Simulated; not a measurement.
Reactions of AlBH6OSi (`[BH2][AlH][O][SiH3]`).

Isolated molecules relaxed with PBE0-D4/def2-TZVP; ΔE leaves out vibrations. CBS: MP2 limit from def2 TZ/QZ plus the TZ coupled-cluster correction, frozen cores. This one scheme is used for every species. DFT in def2-TZVPP. For Br, Ge outer-core shells are correlated without core-valence functions, which leaves a few kJ/mol of doubt a bond. Scalar relativity is left out up to krypton. One conformer a species, not always the lowest. Close contacts that the SMILES don't draw, and that count in the energies: H···Al 2.00 Å in `C[SiH]([AlH2])N[SiH3]`.

```
                                                                              reaction  CCSD(T)/CBS(def2) (kJ/mol)
            `[BH2][AlH][O][SiH3]` + `[SiH3]BCl` → `[SiH3][SiH2]BCl` + `[BH2][AlH][OH]`                          97
                                   `[BH2][AlH][O][SiH3]` → `[BH2][AlH][OH]` + `[SiH2]`                         343
                               `[BH2][AlH][O][SiH3]` + H–F → `[F][AlH][O][SiH3]` + BH₃                           ?
          `[BH2][AlH][O][SiH3]` + `O[CH2][GeH3]` → `BO[CH2][GeH3]` + `[AlH2][O][SiH3]`                        -182
                              `[BH2][AlH][O][SiH3]` + HBr → `[SiH3][O][AlH][Br]` + BH₃                        -197
      `[BH2][AlH][O][SiH3]` + `OB[SiH2][AlH2]` → `BOB[SiH2][AlH2]` + `[AlH2][O][SiH3]`                           ?
`[BH2][AlH][O][SiH3]` + `C[SiH](N)[AlH2]` → `C[SiH]([AlH2])N[SiH3]` + `[BH2][AlH][OH]`                          32
              `[BH2][AlH][O][SiH3]` + `[CH3][AlH2]` → `[BH2][AlH][AlH][CH3]` + silanol                           ?
                              `[BH2][AlH][O][SiH3]` + H₂O → `[BH2][AlH][OH]` + silanol                          26
                            `[BH2][AlH][O][SiH3]` + CH₃OH → `[BH2][AlH][O]C` + silanol                          29
```

Problem. Fill in the missing values. (An estimate is asked.)

Solution. The calculation gave: `[BH2][AlH][O][SiH3]` + H–F → `[F][AlH][O][SiH3]` + BH₃: -217.3 kJ/mol; `[BH2][AlH][O][SiH3]` + `OB[SiH2][AlH2]` → `BOB[SiH2][AlH2]` + `[AlH2][O][SiH3]`: -144.4 kJ/mol; `[BH2][AlH][O][SiH3]` + `[CH3][AlH2]` → `[BH2][AlH][AlH][CH3]` + silanol: +156.1 kJ/mol.

Largest T1 diagnostic: 0.017, for `BOB[SiH2][AlH2]`.

Wall-clock times of runs on species here (2 to 15 atoms): PBE0-D4/def2-TZVPP single point (23 runs), 0.15 to 6.5 s each on 2 to 4 threads, plus one NVIDIA H100 GPU for one of the runs; CCSD(T)/def2-TZVPP single point (23 runs), 0.25 s to 8.4 min each on 2 to 4 threads, plus one NVIDIA H100 GPU for 3 of the runs; PBE0-D4/def2-TZVP relaxation (23 runs), 0.76 s to 2.9 min each on 2 to 4 threads, plus one NVIDIA H100 GPU for one of the runs; PBE0-D4/def2-TZVP vibrational analysis (20 runs), 0.8 s to 3.4 min each on 2 to 4 threads. They ran on various AMD EPYC, Arm Neoverse and Intel Xeon processors (where recorded). Some hosts and some GPUs were shared with other jobs. The program was a development build.
